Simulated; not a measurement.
One group Y is varied and pulled off as a radical: adamantane-like cage (HGe)3(YGe)O6. Isolated molecules, 0 K electronic values unless said otherwise. Each species was relaxed from one start; no search for lower structures was made at this level. Strings in code marks are SMILES.

The HOMO from two functionals at the same geometries (PBE0-D3(BJ)/def2-SVP), both: PBE-D3(BJ)/def2-SVP and B3LYP-D3(BJ)/def2-SVP. B3LYP has the VWN-RPA correlation part, as in Gaussian.

```
species                                                       B3LYP-D3(BJ)/def2-SVP (eV)
------------------------------------------------------------  --------------------------
Y = ethyl (adamantane-like cage (HGe)3(ethylGe)O6)                                 -8.31
Y = isopropyl (adamantane-like cage (HGe)3(isopropylGe)O6)                         -8.18
Y = tert-butyl (adamantane-like cage (HGe)3(tert-butylGe)O6)                       -7.98
Y = vinyl (adamantane-like cage (HGe)3(vinylGe)O6)                                 -8.30
```

Question: What does PBE-D3(BJ)/def2-SVP give for each?

Answer: 
- Y = ethyl (adamantane-like cage (HGe)3(ethylGe)O6): -6.87
- Y = isopropyl (adamantane-like cage (HGe)3(isopropylGe)O6): -6.86
- Y = tert-butyl (adamantane-like cage (HGe)3(tert-butylGe)O6): -6.86
- Y = vinyl (adamantane-like cage (HGe)3(vinylGe)O6): -6.92
Over these rows, drawn at random from the members with no instability flagged (it was tested for open shells, ions and some series alone), PBE minus B3LYP-D3(BJ): mean +1.31 eV, from +1.12 eV to +1.44 eV.
